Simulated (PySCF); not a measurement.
(1Z)-1-fluoro-2-methylbuta-1,3-diene (C5H7F), SMILES C=C/C(C)=C\F. Atoms are numbered in the order given.

```xyz
13

C      0.9539     2.0791     0.0000
C      0.8700     0.7388     0.0000
C     -0.3757    -0.0297     0.0000
C     -1.7018     0.6816     0.0000
C     -0.3462    -1.3734     0.0000
F      0.7990    -2.0712     0.0000
H      0.0689     2.7207     0.0000
H      1.9243     2.5810     0.0000
H      1.7900     0.1474     0.0000
H     -2.5425    -0.0273     0.0000
H     -1.8020     1.3294     0.8866
H     -1.8020     1.3294    -0.8866
H     -1.2290    -2.0188     0.0000
```

The structure is a stationary point at B3LYP-D3(BJ)/def2-SVP. The values are those of a single conformer.

Vertical ionisation energy (IE) and electron affinity (EA) in eV. Rows of orbital energies are one-electron estimates. Where ΔSCF, EOM or ADC give a negative EA the extra electron is unbound and the value depends on the basis.

```tsv
level	IE	EA
−ε(HOMO), −ε(LUMO), M06-2X/def2-TZVP (PySCF)	___	___
−ε(HOMO), −ε(LUMO), PBE/def2-TZVP (PySCF)	5.57	1.76
```

Q: Some entries are withheld; supply them. (An estimate is asked for; the answer gives what the named calculation found.)

A: 
- −ε(HOMO), −ε(LUMO), M06-2X/def2-TZVP (PySCF), IE: 7.76
- −ε(HOMO), −ε(LUMO), M06-2X/def2-TZVP (PySCF), EA: 0.00
